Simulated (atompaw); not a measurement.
technetium: PAW (atompaw) pseudisation with PBEsol, scalar-relativistic reference atom.

Input for atompaw 4.2.0.5:

```
Tc 43
GGA-PBESOL scalarrelativistic loggrid 1500 logderivrange -2 5 176
5 5 4 0 0 0
5 1 0
4 2 5
0 0 0
c
c
c
c
v
c
c
c
v
c
v
2
3.00 2.95 2.15 2.05
y
0.85
n
y
5.05
n
y
4.5
n
custom polynom vanderbiltortho besselshape
3 -0.5 vpsmatchnc
3.00
2.30
3.00
3.00
3.00
3.00
PWSCFOUT
UPFDX 0.0125d0 UPFXMIN -7.d0 UPFZMESH 43.d0
END
```

Command:

```bash
atompaw < Tc.input > Tc.log
```

Resulting log (summary file):

```
[... start of the log left out ...]
   Valence                  :     -267.07451838128981

 PAW parameters:
       lmax =            2
         rc =    3.0147522391435491
        irc =         1119
   rc_shape =    2.9633097809409743
    rc_vloc =    2.1552404861102978
    rc_core =    2.0644709928851461
   Vloc: VPS match (norm-conservation) with l= 3;e=  -5.0000E-01
   Projector type: polynomial pseudization + Vanderbilt ortho.
   Bessel compensation charge shape zeroed at   2.9633E+00

 Number of basis functions     6
 No.   n  nodes  l      Energy         Cp coeff         Occ
  1    5    4    0   -0.3734969E+00  0.1798987E+01  0.2000000E+01
  2  999    5    0    0.8500000E+00  0.4519776E-01  0.0000000E+00
  3    5    3    1   -0.1012885E+00  0.3053492E+02  0.0000000E+00
  4  999    4    1    0.5050000E+01  0.1931313E+00  0.0000000E+00
  5    4    1    2   -0.4902838E+00 -0.2131853E+03  0.5000000E+01
  6  999    2    2    0.4500000E+01  0.1199447E+01  0.0000000E+00

 Eigenvalues of overlap operator (in the basis of projectors):
    1       -1.50410746E-02
    2        4.15395415E-02
    3        6.71327710E-02
    4        1.98834257E+01
    5        7.42308243E+01
    6        6.59876156E+09

The overlap operator has at least one negative eigenvalue!
It might be not positive definite...
Program is stopping.
This probably means that your projectors are too similar
or that your PAW basis is incomplete.
Advice: try to change your input parameters (f.i. : reference energies).
```

The run stopped because the overlap operator built from these waves and projectors is not positive definite.

The run took about 6.5 s on one core of a shared server CPU.
